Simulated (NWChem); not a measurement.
|  | SMILES | formula | geometry optimised at |
|---|---|---|---|
| A | [NH]=[W](=[NH])([NH2])[OH] | WN3H5O | PBE0/def2-SVP |
| B | [TiH4] | TiH4 | PBE0/def2-SVP |
| C | O[SiH3] | SiH4O | PBE0/def2-SVP |
| D | [Sr] | Sr | none |

Problem. Rank by static isotropic polarisability, lowest first, as NWChem gives it at B3LYP/def2-SVPD; def2 core potentials past Kr. Flexible species stand in one conformer each, which need not be the lowest.

Solution. C (33.7 bohr³), B (47.4 bohr³), A (71.8 bohr³), D (183.5 bohr³)
